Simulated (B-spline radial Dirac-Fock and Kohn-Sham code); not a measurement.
Scattering functions of Ho⁴²⁺

System: holmium as Ho⁴²⁺ in the configuration 1s2 2s2 2p6 3s2 3p6 3d7.

The run's input, task.json:

```json
{"items": [{
  "Z": 67,
  "q": 42,
  "cfg": [[1, 0, 2], [2, 0, 2], [2, 1, 6], [3, 0, 2], [3, 1, 6], [3, 2, 7]],
  "A": 165,
  "rrms": 5.2022,
  "do": ["scatter"],
  "s": [0.0, 0.06, 0.07, 0.09, 0.11, 0.13, 0.16, 0.2, 0.24, 0.29, 0.36, 0.44, 0.53, 0.65, 0.79, 0.96, 1.17, 1.42, 1.73, 2.1, 2.56, 3.12, 3.79],
  "pz": [0, 0.1, 0.13, 0.18, 0.24, 0.33, 0.44, 0.6, 0.81, 1.1, 1.5, 2.0, 2.7, 3.6, 4.8, 6.5, 8.8, 12.0, 16.0, 22.0, 29.0],
  "hv_scatter": [1000, 10000, 20000, 30000, 50000, 100000, 200000, 500000]
}]}
```

Run with: `python xray_run.py task.json out`

Model: relativistic Hartree-Fock (Dirac-Fock) wave functions, averaged over the configuration. Program: a radial finite-basis atomic code. f₀ is the Fourier transform of the spherical electron density, S the Waller-Hartree incoherent function, and s = sin θ/λ.

```tsv
s (Å⁻¹)	f₀	S
0	25.000	0.000
0.06	24.978	0.019
0.07	24.971	0.026
0.09	24.951	0.043
0.11	24.927	0.064
0.13	24.898	0.089
0.16	24.846	0.135
0.2	24.761	0.210
0.24	24.656	0.302
0.29	24.500	0.438
0.36	24.236	0.668
0.44	23.870	0.985
0.53	23.384	1.404
0.65	22.625	2.052
0.79	21.604	2.912
0.96	20.216	4.062
1.17	18.365	5.563
1.42	16.117	7.352
1.73	13.487	9.424
2.1	10.830	11.568
2.56	8.418	13.717
3.12	6.624	15.719
3.79	5.459	17.527
```

f₀ starts at the number of electrons, 25, and has fallen to half at s ≈ 1.87 Å⁻¹. The sum of ⟨r²⟩ over the electrons is 0.8175 bohr².

Values without a named source are computed, but for edge energies of neutral atoms, which are taken from tables.
